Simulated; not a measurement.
Basis sets compared for trans-MnBr2(acac)2 (C10H14Br2MnO4). The state is a quartet with charge 0. Geometry PBE-D4/def2-SVP. The program on 2 threads of AMD EPYC 7R13 on a shared host and a share (18 GiB) of an NVIDIA H100 80GB HBM3; times are rough, and most runs start from earlier orbitals.

```
atom   x (Å)   y (Å)   z (Å)
 Mn1   0.003   0.000  -0.001
 Br2  -1.965   1.268   0.561
 Br3   1.975  -1.268  -0.563
  O4   0.288  -0.374   1.852
  C5   0.968   0.312   2.697
  C6   0.993  -0.263   4.089
  C7   1.648   1.508   2.394
  C8   1.656   2.085   1.108
  C9   2.404   3.363   0.837
 O10   1.052   1.596   0.086
 H11   1.597   0.346   4.785
 H12  -0.045  -0.341   4.469
 H13   1.399  -1.294   4.048
 H14   2.199   2.014   3.196
 H15   2.905   3.757   1.739
 H16   1.698   4.122   0.442
 H17   3.157   3.181   0.043
 O18  -0.287   0.373  -1.854
 C19  -0.969  -0.312  -2.698
 C20  -0.998   0.263  -4.090
 C21  -1.652  -1.507  -2.393
 C22  -1.655  -2.084  -1.107
 C23  -2.401  -3.364  -0.835
 O24  -1.049  -1.595  -0.088
 H25  -1.585  -0.359  -4.790
 H26  -1.427   1.285  -4.052
 H27   0.041   0.364  -4.463
 H28  -2.206  -2.011  -3.194
 H29  -2.912  -3.753  -1.733
 H30  -3.144  -3.187  -0.031
 H31  -1.689  -4.124  -0.453
```

Single mean-field runs in def2-TZVP are fitted with def2-universal-jkfit. At PBE0-D4/def2-SVP, PBE0-D4/def2-TZVP the charge 0 quartet is spin-contaminated (final ⟨S²⟩ up to 3.92, 3.75 for a pure state).

Binding counts from free atoms (Mn sextet, Br doublet, O triplet, C triplet, H doublet) in the same basis, without a counterpoise term.

| level | functions | energy (Eh) | HOMO (eV) | LUMO (eV) | binding per atom (eV) | wall time |
| --- | --- | --- | --- | --- | --- | --- |
| PBE-D4/def2-SVP | 361 | -6986.8633 | -5.62 | -4.20 | 4.68 | 14 s |
| PBE0-D4/def2-SVP | 361 | -6987.0439 | -6.82 | -3.86 | 4.50 | 17 s |

(1) Estimate the rows for PBE-D4/def2-TZVP, PBE0-D4/def2-TZVP (with forces).

Answers

(1) 
```
                          level  functions  energy (Eh)  HOMO (eV)  LUMO (eV)  binding per atom (eV)  wall time
               PBE-D4/def2-TZVP        659   -6988.4105      -5.80      -4.33                   4.61       19 s
PBE0-D4/def2-TZVP (with forces)        659   -6988.5829      -6.92      -3.85                   4.44       22 s
```
